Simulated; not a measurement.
Reactions of C$_{2}$H$_{6}$Cl$_{2}$Si, SMILES `C[SiH](Cl)CCl`.

Isolated molecules relaxed with PBE0-D4/def2-TZVP; ΔE leaves out vibrations. CCSD(T)/CBS is the MP2 limit (def2-TZVPP, def2-QZVPP) plus CCSD(T) − MP2 in def2-TZVPP, frozen cores. This one scheme is used for every species, atoms too. DFT in def2-TZVPP. No spin–orbit coupling; open shells (•) take unrestricted orbitals. Spin–orbit coupling would lower the free atoms: a little for C, Cl, Si. For Br, Ga outer-core shells are correlated without core-valence functions, so the limit isn't a true one: a few kJ/mol of doubt a bond, and 10 to 20 or more in all where bonds break to atoms. Scalar relativity is left out up to krypton. Each species was taken in one conformer, which may not be the lowest.

```tsv
reaction	PBE-D4 (kJ/mol)	r2SCAN-D4 (kJ/mol)
`C[SiH](Cl)CCl` + CH₄ → `C[SiH](C)CCl` + HCl	108	114
`C[SiH](Cl)CCl` + HBr → `C[SiH](Cl)Br` + `CCl`	-96	-100
`C[SiH](Cl)CCl` + H₂S → `C[SiH](S)CCl` + HCl	39	44
`C[SiH](Cl)CCl` + `BN` → `BN[SiH](C)Cl` + `CCl`	-44	-51
`C[SiH](Cl)CCl` + H₂O → `O[SiH](Cl)CCl` + CH₄	-95	-105
`C[SiH](Cl)CCl` → `ClCCl` + `C[SiH]`	401	429
`C[SiH](Cl)CCl` + `[NH2][Ga]([Cl])[Cl]` → `C[NH][Ga]([Cl])[Cl]` + `ClC[SiH2]Cl`	89	95
`C[SiH](Cl)CCl` + H₂ → `ClC[SiH2]Cl` + CH₄	-12	-12
`C[SiH](Cl)CCl` → 2 C• + 2 Cl• + 6 H• + Si•	3928	3897
`C[SiH](Cl)CCl` + H–F → `C[SiH](F)CCl` + HCl	-28	-37
```

(1) Give the CCSD(T)/CBS values in the same order. (An estimate is asked.)

Largest T1 diagnostic: 0.012, for `C[SiH]`.

Results:

(1) The program gave: 110, -100, 43, -54, -99, 412, 93, -14, 3884, -33 kJ/mol.

Wall times of runs on species here (2 to 14 atoms): PBE-D4/def2-TZVPP single point (21 runs), 0.1 to 5.5 s each; r2SCAN-D4/def2-TZVPP single point (21 runs), 0.2 to 9.5 s each; PBE0-D4/def2-TZVP relaxation (21 runs), 0.15 to 63 s each; MP2/def2-QZVPP single point (10 runs), 11 to 39 s each. They ran on 2 to 4 threads of various AMD EPYC, Arm Neoverse and Intel Xeon processors (where recorded). Some hosts were shared with other jobs. The program was a development build.
